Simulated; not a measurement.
All-electron atom: the curium ion Cm+ in [Rn] 5f7.25 7s1.75 (fractional occupations, a model configuration).

All-electron calculation, Dirac Kohn-Sham, exchange-only LDA, spin-unpolarised, spherical densities, finite nucleus; open shells are shared between the two j in proportion to 2j + 1; Fermi nuclear charge, rms radius 5.8153 fm. Program: a radial shooting solver on a logarithmic mesh with Libxc functionals.

Energy parts (eV):
| part | energy |
|---|---|
| total | -852085.67 |
| kinetic | 1067320.75 |
| electron-nucleus | -2221126.70 |
| Hartree | 315111.50 |
| exchange | -13391.21 |

Orbitals (lengths in bohr, moments of r in powers of bohr; r(90%) holds 90 % of the orbital's charge):
| orbital | occ. | eigenvalue (eV) | r(90%) | <r> |
|---|---|---|---|---|
| 1s1/2 | 2 | -128272.3 | 0.0238 | 0.01282 |
| 2s1/2 | 2 | -24360.58 | 0.0840 | 0.05293 |
| 2p1/2 | 2 | -23562.42 | 0.0725 | 0.04256 |
| 2p3/2 | 4 | -18828.42 | 0.0868 | 0.05334 |
| 3s1/2 | 2 | -6238.878 | 0.204 | 0.1381 |
| 3p1/2 | 2 | -5866.926 | 0.196 | 0.1293 |
| 3p3/2 | 4 | -4764.177 | 0.223 | 0.1486 |
| 3d3/2 | 4 | -4169.715 | 0.199 | 0.1278 |
| 3d5/2 | 6 | -3951.317 | 0.206 | 0.1334 |
| 4s1/2 | 2 | -1633.682 | 0.428 | 0.2989 |
| 4p1/2 | 2 | -1462.435 | 0.430 | 0.2963 |
| 4p3/2 | 4 | -1168.529 | 0.482 | 0.3340 |
| 4d3/2 | 4 | -894.7429 | 0.487 | 0.3289 |
| 4d5/2 | 6 | -841.4705 | 0.502 | 0.3399 |
| 4f5/2 | 6 | -480.5941 | 0.502 | 0.3251 |
| 4f7/2 | 8 | -466.2088 | 0.509 | 0.3305 |
| 5s1/2 | 2 | -376.1723 | 0.866 | 0.6139 |
| 5p1/2 | 2 | -307.0777 | 0.903 | 0.6348 |
| 5p3/2 | 4 | -233.4249 | 1.02 | 0.7151 |
| 5d3/2 | 4 | -131.6864 | 1.15 | 0.7901 |
| 5d5/2 | 6 | -120.7033 | 1.19 | 0.8181 |
| 5f5/2 | 3.10714 | -12.5800 | 1.97 | 1.224 |
| 5f7/2 | 4.14286 | -11.2039 | 2.05 | 1.266 |
| 6s1/2 | 2 | -60.9863 | 1.92 | 1.351 |
| 6p1/2 | 2 | -40.5564 | 2.17 | 1.505 |
| 6p3/2 | 4 | -28.7157 | 2.55 | 1.761 |
| 7s1/2 | 1.75 | -9.4452 | 5.14 | 3.559 |

The highest occupied level is 7s1/2 at -9.445 eV. The density falls to 0.001 e/bohr^3 at r = 4.78 bohr. The electron density at the nucleus is 8.633e+06 e/bohr^3.

Cost: the run behind this took 0.26 s of wall time on one thread of Arm Neoverse N1. The host was shared, so the time is rough.
